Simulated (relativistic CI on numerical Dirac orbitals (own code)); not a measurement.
Sensitivity of the levels of Bk XL to α and to the nuclear radius

Method of calculation: Dirac-Coulomb-Breit CI, separate exchange-only KLI orbitals for each configuration, derivatives by finite differences, unscaled Slater integrals, QED left out (own radial code, finite nucleus).

Configuration list (outside the closed core [Ar] 3d10 4s2): 4p6 4d10 4f12, 4p6 4d9 4f13, 4p6 4d10 4f11 5s, 4p6 4d8 4f14, 4p6 4d10 4f10 5s2, 4p6 4d10 4f11 5p, 4p5 4d10 4f13, 4p6 4d10 4f11 5d. Levels of other configurations are missing.

With x = (α/α₀)² − 1 an excitation energy changes as ω = ω₀ + qx; K = 2q/ω₀ is the relative enhancement. Terms are leading LS components, so labels can repeat. The field-shift factor is F = δν/δ⟨r²⟩ for the transition from the lowest level.

Lowest level 4p6 4d10 4f12 3H_6.

```csv
Level,ω₀ (cm⁻¹),q (cm⁻¹),K,F (GHz/fm²)
4p6 4d10 4f12 3F_4,13510,-1645,-0.244,0.181
4p6 4d10 4f12 1D_2,63679,3050,0.0958,2.27
4p6 4d10 4f12 3H_5,124843,119800,1.92,18.2
4p6 4d10 4f12 1G_4,141237,120700,1.71,18.8
4p6 4d10 4f12 3P_0,144540,11000,0.152,5.93
4p6 4d10 4f12 3F_3,145876,121200,1.66,19
4p6 4d10 4f12 3P_2,191147,122600,1.28,20.6
4p6 4d10 4f12 1I_6,205388,114100,1.11,20.1
4p6 4d10 4f12 3P_1,222483,122400,1.1,21.4
4p6 4d10 4f12 3H_4,263579,241500,1.83,37.1
4p6 4d10 4f12 1D_2,309522,237400,1.53,37.9
4p6 4d10 4f12 1S_0,419203,232300,1.11,41.2
4p6 4d10 4f11 5s 5I°_8,2043472,-2.03e+06,-1.99,7080
4p6 4d10 4f11 5s 3I°_7,2062552,-2.022e+06,-1.96,7050
4p6 4d10 4f11 5s 3G°_5,2088316,-2.031e+06,-1.95,7070
4p6 4d10 4f11 5s 3F°_4,2098735,-2.026e+06,-1.93,7060
4p6 4d10 4f11 5s 3H°_6,2102254,-2.027e+06,-1.93,7080
4p6 4d10 4f11 5s 1H°_5,2113728,-2.02e+06,-1.91,7060
4p6 4d10 4f11 5s 3P°_2,2117167,-2.028e+06,-1.92,7070
4p6 4d10 4f11 5s 3D°_1,2122671,-2.027e+06,-1.91,7060
4p6 4d10 4f11 5s 3D°_3,2161020,-2.019e+06,-1.87,7070
4p6 4d10 4f11 5s 3D°_2,2167525,-2.015e+06,-1.86,7060
4p6 4d10 4f11 5s 5I°_7,2170287,-1.908e+06,-1.76,7090
```

At this charge energies of transitions that change n are usually good to better than 1 %, and those within a shell (Δn = 0) to a few per cent. Terms inside the open d or f shell come out 10 to 20 % too wide with unscaled integrals.
